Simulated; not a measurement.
## Reading a saddle point

A first-order saddle point of CH6AlClO, singlet, PBE0-D4/def2-TZVP, with one imaginary mode of 267i cm⁻¹:

```xyz
10
angstrom
Al -0.2309 0.2295 0.3383
H 0.8322 0.8034 1.4589
C 0.2279 0.2722 -1.5406
O -1.8453 0.1190 0.8429
H 1.1900 -0.5440 1.6333
Cl 1.0140 -1.8611 1.2886
H 1.2959 0.1052 -1.6997
H -0.0286 1.2389 -1.9844
H -0.3225 -0.4961 -2.0901
H -2.1328 0.1332 1.7530
```

Basis: def2-TZVPP and def2-QZVPP; cores frozen in the correlated methods. Extrapolation: Hartree–Fock as exp(−7.88 √X), correlation as X^−2.97.

**Question.** Which contacts change along the imaginary mode, and what lies on either side? (A judgement: the text doesn't fix the answer.)

**Answer.** By the calculation: The step is CH₅AlO ([CH3][AlH][OH]) + HCl → CH₄AlClO ([CH3][Al]([OH])[Cl]) + H₂, with the molecules in contact on both sides. Shortening one way: Al1–Cl6, H2–H5; lengthening the same way: Al1–H2, H5–Cl6.
```
   pair  one side (Å)  saddle (Å)  other side (Å)
Al1–Cl6          2.76        2.61            2.11
  H2–H5          2.64        1.40            0.75
 Al1–H2          1.60        1.65            2.46
 H5–Cl6          1.28        1.37            3.10
```

**Question.** Which side is lower, and how far does the saddle lie above each? (To be estimated.)

**Answer.** Computed: The side with Al1–Cl6, H2–H5 short is lower by 142.8 kJ/mol; the saddle lies 160.5 kJ/mol above it and 17.6 kJ/mol above the other (CCSD(T) at an estimated basis limit (MP2 extrapolated from triple and quadruple zeta, plus CCSD(T) − MP2 in triple zeta); electronic energies).

T1 diagnostic: at most 0.011.

Labels in which every atom is bracketed show which atoms are joined, not bond orders.

For scale, one of the runs: CCSD(T)/def2-TZVPP, 230 basis functions, launched by `dft run in.yaml --threads 4 --pin off --events-out ev --progress --plain --max-ram 9574MiB`. The run took 97 s on 4 CPU threads of an Intel Xeon (shared host), with 3.8 GiB of host memory at its peak.
